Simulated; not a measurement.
## CH9NSbSi+: structure from calculated spectroscopic constants

These gas-phase data were calculated for one isomer of CH9NSbSi+ at BLYP-D3(BJ)/def2-SVP (harmonic, unscaled wavenumbers; equilibrium rotational constants with average atomic masses):

- rotational constants: 12.92, 0.8282, 0.801 GHz
- all wavenumbers above 1500 cm⁻¹: 3393, 3333, 3057, 3041, 2959, 2240, 2221, 1888, 1878, 1528

Candidates:

(1) `C[SiH2][NH2+][SbH2]`, a singlet
(2) `C[SiH2][SbH][NH3+]`, a singlet

**Question.** Assign the data to one candidate and say why.

**Answer.** Candidate (1). 2 modes lie between 3250 and 3800 cm⁻¹, one for each N–H bond, while (2) has 3.

The same quantities for all candidates:

|  | rotational constants (GHz) | wavenumbers above 1500 cm⁻¹ | E above the lowest, BLYP-D3(BJ)/def2-SVP (kcal/mol) |
| --- | --- | --- | --- |
| (1) | 12.92, 0.8282, 0.801 | 3393, 3333, 3057, 3041, 2959, 2240, 2221, 1888, 1878, 1528 | 0.0 |
| (2) | 4.45, 1.424, 1.156 | 3431, 3425, 3323, 3067, 3051, 2964, 2188, 2129, 1864, 1578, 1575 | 0.5 |

Harmonic stretches to hydrogen usually lie a few per cent above observed fundamentals. Each candidate is one conformer. Atoms past krypton carry core potentials. Programs: an electronic-structure code.

Time and hardware: 5 timed runs behind this (inputs of 13 atoms) took 11 to 94 s of wall time each (median 33 s), on 2 threads of Arm Neoverse V2. Launch command: `dft run input.yaml --threads 2 --pin off --max-ram 4350MiB --events-out events.jsonl --progress --plain --runs-dir runs`. The hosts were shared, and the program was a development build.
